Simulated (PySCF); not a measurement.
Dimethylisoamylamine, C₇H₁₇N.
Atom-mapped SMILES: `[CH3:1][CH:2]([CH3:3])[CH2:4][CH2:5][N:6]([CH3:7])[CH3:8]` (hydrogens: H9, H10, H11 on C1; H12 on C2; H13, H14, H15 on C3; H16, H17 on C4; H18, H19 on C5; H20, H21, H22 on C7; H23, H24, H25 on C8)

Geometry (PBE0-D3(BJ)/def2-SVP, Å), atoms numbered from 1 in this order:
```
atom  x, y, z in Å
C1     1.8332   -1.2218   -0.0434
C2     1.4267    0.2288    0.1880
C3     2.6257    1.0796    0.5899
C4     0.3085    0.3581    1.2239
C5    -0.9735   -0.3921    0.8846
N6    -1.4857   -0.1131   -0.4399
C7    -2.4947   -1.0561   -0.8446
C8    -1.9198    1.2485   -0.6136
H9     0.9959   -1.8181   -0.4347
H10    2.6539   -1.2896   -0.7743
H11    2.1820   -1.6919    0.8921
H12    1.0300    0.6130   -0.7679
H13    2.3447    2.1359    0.7264
H14    3.0592    0.7266    1.5409
H15    3.4206    1.0400   -0.1710
H16    0.6663   -0.0136    2.2007
H17    0.0911    1.4284    1.3825
H18   -1.7358   -0.1825    1.6723
H19   -0.7795   -1.4756    0.9376
H20   -2.0998   -2.0822   -0.7874
H21   -2.7934   -0.8688   -1.8877
H22   -3.4163   -1.0137   -0.2188
H23   -2.2361    1.4111   -1.6553
H24   -1.0988    1.9500   -0.4063
H25   -2.7748    1.5232    0.0470
```

Computed, not measured: PySCF, PBE0-D3(BJ)/def2-SVP geometry optimisation, gas phase.

Masses are those of the commonest isotopes; rigid-rotor values at the optimised geometry. The values belong to one conformer with, in the numbering `[CH3:1][CH:2]([CH3:3])[CH2:4][CH2:5][N:6]([CH3:7])[CH3:8]`, C1–C2–C4–C5 -59°, C2–C4–C5–N6 -51°, C4–C5–N6–C7 166°.

**Question.** Give the principal moments of inertia and the rotational constants in MHz.

**Answer.** Ia = 149.22, Ib = 462.22, Ic = 512.66 u·Å²; 505379 MHz·u·Å²/I gives A = 3387, B = 1093, C = 985.8 MHz.

**Question.** What kind of rotor is it?

**Answer.** A near-prolate asymmetric top; Ray's κ = -0.910.

**Question.** Is it planar, by Δ = Ic − Ia − Ib?

**Answer.** Not planar: Δ = Ic − Ia − Ib = -98.78 u·Å². For a rigid frame Δ = −2 Σ m c², so Σ m c² = 49.39 u·Å² lies off the ab plane: 19.08 from hydrogen and 30.30 from heavier atoms. The atom farthest from that plane is 1.88 Å away.

**Question.** Give the other two planar moments, Paa and Pbb, and the rms extents of the mass along the axes.

**Answer.** Paa = Σ m a² = (Ib + Ic − Ia)/2 = 412.83 and Pbb = Σ m b² = (Ia + Ic − Ib)/2 = 99.83 u·Å². With the mass M = 115.14 u, the rms extents √(P/M) along a, b and c are 1.89, 0.93, 0.65 Å.

**Question.** Which lines would a microwave search look for?

**Answer.** The dipole components are |μa| = 0.47 D, |μb| = 0.14 D, |μc| = 0.18 D. The squared components, which scale the intensities, stand as 1.00 : 0.09 : 0.15 (a : b : c). Some lines, for components of 0.1 D or more:

| type | branch | J(Ka,Kc) | MHz | lower level (cm⁻¹) |
| --- | --- | --- | --- | --- |
| c | Q | 5(1,5) ← 5(0,5) | 1643 | 1.036 |
| c | Q | 2(1,2) ← 2(0,2) | 2190 | 0.208 |
| b | Q | 4(1,3) ← 4(0,4) | 2930 | 0.692 |
| b | R | 5(1,4) ← 4(2,3) | 4137 | 1.007 |
| a | R | 4(1,3) ← 3(1,2) | 8524 | 0.505 |
| a | R | 5(4,1) ← 4(4,0) | 10404 | 1.946 |
| b | Q | 5(3,2) ← 5(2,3) | 11643 | 1.357 |
| b | Q | 4(3,2) ← 4(2,3) | 11748 | 1.007 |
| c | R | 3(3,0) ← 2(2,0) | 17972 | 0.521 |
| b | Q | 5(5,1) ← 5(4,2) | 21117 | 2.293 |
| c | R | 5(5,1) ← 4(4,1) | 31522 | 1.946 |

Not checked by PBE0-D3(BJ)/def2-SVP frequencies. These are rigid-rotor constants of the computed structure; measured ground-state constants (B0) also hold zero-point vibration. A rigid rotor knows nothing of internal rotation, which can split or shift real lines. Quadrupole hyperfine structure (14N) is left out.

Cost: the PBE0-D3(BJ)/def2-SVP geometry optimisation behind this (25 atoms in its input) took 2.2 min on one thread (processor not recorded).
